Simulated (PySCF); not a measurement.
# NMR problem set

- shieldings: GIAO PBE0/pcSseg-1
- GFN2-xTB geometry
- program: PySCF 2.14
- fast rotation and ring inversion assumed for equivalent nuclei, relativity neglected, a single conformation, no solvent

Chemical shifts δ = σref − σ; 1H (31.72 ppm) and 13C (186.93 ppm) against TMS, all at this level. Splittings of carbon signals by F and P are missing where no couplings were computed. Where no couplings were computed, multiplicities follow the n + 1 count of equivalent neighbours, and m marks all less simple cases (inequivalent or close neighbours, rings, F or P nearby). Shifts are as computed. Against solution values, carbons near 30 ppm lie about +3 ppm off and those near 130 ppm about +5 ppm; carbons on Cl a further +6 ppm. Of 1211 compounds with measured shifts, 218 miss one by over three times the rms of a fit or turn the order of signals round; such compounds aren't used in these exercises. Carbons bonded to Cl come out too deshielded. OH and NH positions are gas-phase values without hydrogen bonding to other molecules.

Problem. C5H7O2P. 1H NMR (400 MHz, computed): δ 7.04 (m, 1H), 5.98 (m, 1H), 2.77 (br s, 1H), 2.22 (m, 1H), 2.09 (d, 3H). 13C{1H} NMR (computed): δ 156.7 (CH), 131.1 (CH), 93.6 (CH), 85.1 (C), 23.4 (CH3). What is it?

Solution. `C#C[P@](=O)(O)/C=C/C`. 5 carbon signals for 5 carbons: no two carbons are equivalent. Carbon types of the structure: 1 × C, 3 × CH, 1 × CH3, leaving 1 H on heteroatoms. δC 156.7, 131.1: alkene CH; the olefinic region. δC 93.6: terminal alkyne carbon; sp carbons lie upfield of alkene carbons because the cylindrical π system leaves one tensor component strongly shielded. δC 85.1: alkyne carbon; the triple bond shields along its axis, which puts it between sp3 and sp2 carbons. δH 2.09: hydrogen on an allylic methyl carbon; allylic position.

The data come from this structure; uniqueness wasn't tested.

Problem. C5H9Cl3Si. 1H NMR (400 MHz, computed): δ 6.17 (t, 1H), 4.27 (s, 3H), 3.06 (d, 2H), 2.22 (s, 3H). 13C{1H} NMR (computed): δ 149.5 (C), 141.6 (C), 85.8 (CH), 53.0 (CH2), 20.8 (CH3). Give a structure.

Solution. SMILES C/C([SiH3])=C(/Cl)CC(Cl)Cl. The formula gives 1 degree of unsaturation (no ring in the answer). 5 carbon signals for 5 carbons: no two carbons are equivalent. Carbon types of the structure: 2 × C, 1 × CH, 1 × CH2, 1 × CH3, leaving 3 H on heteroatoms. δC 149.5, 141.6: fully substituted alkene carbon; the olefinic region. δC 85.8: sp3 CH bonded to 2 Cl; 2 electronegative neighbours deshield it. δH 3.06: hydrogen on an allylic sp3 CH2; allylic position. δH 2.22: hydrogen on an allylic methyl carbon; allylic position.

The shifts were computed for this structure.

Of two timed runs behind this (PBE0/pcSseg-1 NMR shielding; inputs of 15 to 18 atoms), the shorter took 58 s of wall time and the longer 94 s, on one thread of Arm Neoverse N1 (where recorded). Some hosts were shared with other jobs, which can slow a run.
